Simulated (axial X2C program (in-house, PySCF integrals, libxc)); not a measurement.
## Photoelectron levels of CnO by EOM-IP-CCSD

Calculated with an in-house all-electron X2C program for linear molecules (integrals from PySCF): two-component X2C with atomic mean-field Coulomb and Gaunt terms, Gaussian nuclei, basis Cn dyall-cv3z, O dyall-av3z with contracted cores.

R = 1.944 Å (1.045 times 1.860 Å, the PBE0 minimum at charge 0 for the lowest determinant).

Vertical ionisation energies of CnO to the states of CnO⁺:

| Ω of CnO⁺ | vertical IE (eV) | above lowest (cm⁻¹) | ionised spinor | one-hole weight |
| --- | --- | --- | --- | --- |
| 3/2 | 10.412 | 0 | 75% O pπ, 16% Cn dπ | 0.90 |
| 1/2 | 10.848 | 3514 | 67% O pπ, 7% O pσ | 0.91 |
| 5/2 | 13.645 | 26071 | 100% Cn dδ | 0.95 |

**Question.** What is the splitting of the first π pair in the table, and is it regular or inverted?

**Answer.** E(3/2) − E(1/2) = 0 − 3514 = -3514 cm⁻¹ at EOM-IP-CCSD: inverted, Ω = 3/2 lower. Splittings at this level can be off by ten to twenty per cent.

This point took 25 s on 1 thread of Arm Neoverse V1, with other jobs on the host.

Reference electrons by ω block (each with its −ω partner): 1/2: 32, 3/2: 18, 5/2: 8, 7/2: 2. 18 electrons of CnO correlated (inner shells frozen), 90 natural virtual spinors (a truncated set); levels can be off by some tenths of an eV. Roots sought by Ω: (1/2: 4, 3/2: 3, 5/2: 1); the list ends where they run out and leaves out roots under 60 % one-particle weight. The solver can skip a root, and states that need a further excitation, which the method places far too high, are missing though they may lie low or lowest. T1 of the reference 0.029 (Lee–Taylor). Number of frozen shells: Cn 6 s, 5 p, 3 d, 2 f; O 1 s. Large amplitudes in the reference (orbital relaxation or multireference character) lower the reliability.
